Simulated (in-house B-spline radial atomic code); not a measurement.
## PBE excitations of Po⁶⁺

Method: PBE. Computed with an all-electron radial atomic-structure program (B-spline basis): linear response of the closed shell [Xe] 4f14 5d10 with the functional's adiabatic kernel; scalar-relativistic (spin-free one-electron X2C), finite nucleus, no spin-orbit coupling, no double excitations, S, P, D and F terms only; shells from n = 3 respond. Only terms of natural parity with L up to 3 were computed.

Spin-orbit coupling is strong here, so these LS terms don't match observed levels.

Command:
```bash
python run_td.py task.json out
```
Settings (radii: box in bohr, nucleus in fm):
```
Z                        84
electrons                78
configuration            [Xe] 4f14 5d10
hamiltonian              x2c
method                   pbe,pbe
box_radius               14.35
rms_radius               5.5628
intervals                69
```

Cost of the run: 4 s on 1 thread of Intel(R) Xeon(R) Platinum 8375C CPU @ 2.90GHz (Ice Lake), with other jobs on the host.

The lowest states, in the order of their Tamm-Dancoff energies; the method's threshold (minus the highest occupied level) is 101.08 eV. Labels give the largest channel, * marks a mixed state, and oscillator strengths are full-response dipole values. Semilocal kernels can invert the small singlet-triplet splittings of Rydberg terms. Energies in eV:

```tsv
state	full response	Tamm-Dancoff	oscillator strength
5d → 6s 3D	22.914	22.939	-
5d → 6s 1D	24.063	24.097	-
5d → 6p 3P	39.09	39.12	-
5d → 6p 3F	39.31	39.33	-
5d → 6p 1F	?	?	-
5d → 6p 1P	41.02	41.11	1.16
5d → 5f 3P	57.21	57.26	-
5d → 5f 3F	57.97	58.00	-
5d → 6d 3S	58.14	58.16	-
5d → 6d 3D	?	?	-
```

Question: Where does 5d → 6p 1F lie?

Answer: At 39.86 eV in full response, 39.86 eV in Tamm-Dancoff.

Question: Where does 5d → 6d 3D lie?

Answer: At 58.84 eV in full response, 58.84 eV in Tamm-Dancoff.

Question: How large is the singlet-triplet splitting of 5d → 6s (D terms) in Tamm-Dancoff?

Answer: 1.16 eV, from the unrounded values.

Question: What polarisabilities and dispersion coefficient does the method give?

Answer: Dipole 2.293 bohr³, quadrupole 4.706 bohr⁵, C6 10.17 hartree·bohr⁶ for two such species.
